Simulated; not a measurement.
Consider the ligand exchange at the Sn–F bond: `[CH3][SnH]([OH])[F]` + NH₃ → `[CH3][SnH]([NH2])[OH]` + H–F.

Calculated with an electronic-structure code (gas phase, PBE0-D4/def2-TZVP geometries, no zero-point term in ΔE). CBS: MP2 limit from def2 TZ/QZ plus the TZ coupled-cluster correction, frozen cores. This one scheme is used for every species. DFT in def2-TZVPP. Elements past krypton have def2 core potentials. For Sn outer-core shells are correlated without core-valence functions, which leaves a few kJ/mol of doubt a bond. Each species was taken in one conformer, which may not be the lowest.

```json
{"level": "r2SCAN-D4", "ΔE (kcal/mol)": "18.5"}
{"level": "PBE0-D4", "ΔE (kcal/mol)": "16.4"}
{"level": "ωB97M-V", "ΔE (kcal/mol)": "17.3"}
{"level": "B2PLYP", "ΔE (kcal/mol)": "17.8"}
{"level": "r2SCAN", "ΔE (kcal/mol)": "18.8"}
{"level": "HF/def2-TZVPP", "ΔE (kcal/mol)": "19.5"}
{"level": "SCS-MP2/def2-TZVPP", "ΔE (kcal/mol)": "15.4"}
{"level": "MP2/def2-QZVPP", "ΔE (kcal/mol)": "14.6"}
```

(1) What does CCSD(T)/CBS give? (Best estimate.)

Largest T1 diagnostic among the species: 0.013.

Results:

(1) The program gave: +15.5 kcal/mol. The listed levels differ from it by 3.0, 0.9, 1.8, 2.3, 3.3, 4.0, -0.1, -0.9 kcal/mol.

The D4 term adds −1.4 kcal/mol with B3LYP and −0.8 kcal/mol with PBE0; it sums over pairs of atoms, weighted by their polarisabilities, and B3LYP, whose exchange is more repulsive, gets the larger term. From PBE to PBE0 (25 % exact exchange), in def2-TZVPP and without D4, ΔE moves by −1.0 kcal/mol. In def2-TZVPP, CCSD(T) changes the Hartree–Fock value by −4.6 kcal/mol (the triples alone add −0.4 kcal/mol) and MP2 changes it by −5.6 kcal/mol.

B3LYP here is the variant with VWN-RPA as its local correlation; programs differ in this.

CCSD(T)/CBS has its own doubt, a few kJ/mol and more with outer-core shells, so smaller differences from it don't rank the levels.

Wall times of runs on species here (2 to 11 atoms): PBE0-D4/def2-TZVPP single point (4 runs), 0.15 to 2 s each; wB97M-V/def2-TZVPP single point (4 runs), 0.55 to 8 s each; PBE0-D4/def2-TZVP vibrational analysis (3 runs), 1.2 to 81 s each; CCSD(T)/def2-TZVPP single point (4 runs), 0.25 s to 2.5 min each. They ran on 2 to 4 threads of AMD EPYC 7R13 or Arm Neoverse V2 (where recorded). Some hosts were shared, and the program was a development build.
